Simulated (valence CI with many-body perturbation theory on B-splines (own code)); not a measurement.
# Missing levels of Th X

Method: relativistic CI+MBPT: three valence electrons over a frozen Dirac-Fock core [Xe] 4f14 5d10, a basis of 8 s, 8 p, 9 d, 9 f, 6 g, 3 h, 2 i functions for each j, with the one-electron correlation potential Σ1 (screened to all orders), the two-electron term Σ2, the three-electron term Σ3, Breit, model QED; selected single and double excitations, second order for the rest, scaled by the run's own slope (own B-spline code, finite nucleus).

No measured levels were compared; by estimate levels hold to about 250 cm⁻¹ or 0.2 % of their energy and the worst to 1 %, as in measured heavy ions of charge 2 to 7; those with d or f electrons hold less well. The list stops below the first excitations out of the core.

| Level | E (cm⁻¹) |
| --- | --- |
| (6s^2 6p1/2) J=1/2 | 0 |
| (6s^2 6p3/2) J=3/2 | ? |
| (6s 6p1/2^2) J=1/2 | ? |
| (5f5/2 6s^2) J=5/2 | 172960 |
| (5f7/2 6s^2) J=7/2 | 178760 |
| (6s 6p1/2 6p3/2) J=3/2 [a] | ? |
| (6s 6p1/2 6p3/2) J=5/2 | ? |
| (6s 6p1/2 6p3/2) J=3/2 [b] | 250160 |
| (6s 6p1/2 6p3/2) J=1/2 | 256460 |
| (5f5/2 6s 6p1/2) J=5/2 [a] | ? |
| (6s^2 6d3/2) J=3/2 | 309550 |
| (6s 6p3/2^2) J=5/2 | 310150 |
| (5f7/2 6s 6p1/2) J=7/2 [a] | 311540 |
| (5f7/2 6s 6p1/2) J=7/2 [b] | 316700 |
| (5f5/2 6s 6p1/2) J=5/2 [b] | 316920 |
| (5f7/2 6s 6p1/2) J=9/2 | 322930 |
| (5f5/2 6s 6p1/2) J=3/2 | ? |
| (5f7/2 6s 6p1/2) J=5/2 | 330850 |
| (5f7/2 6s 6p1/2) J=7/2 [c] | 332430 |
| (6s^2 6d5/2) J=5/2 | 340620 |

Levels are named by their leading jj configuration (3d3/2^4 stands for four electrons in 3d with j = 3/2), which in mixed levels can hold well under half, so a name can repeat and another be missing. Letters in brackets count levels of one name in rising energy.

(1) The levels stand in rising order. What does the calculation give for the missing energies?

Answers

(1) (6s^2 6p3/2) J=3/2 87588; (6s 6p1/2^2) J=1/2 151460; (6s 6p1/2 6p3/2) J=3/2 [a] 218920; (6s 6p1/2 6p3/2) J=5/2 232400; (5f5/2 6s 6p1/2) J=5/2 [a] 304090; (5f5/2 6s 6p1/2) J=3/2 324650.

The calculation behind this took 3.3 min of wall time on one thread of Intel Xeon at 2.3 GHz. The host was shared with other jobs, which can slow a run.
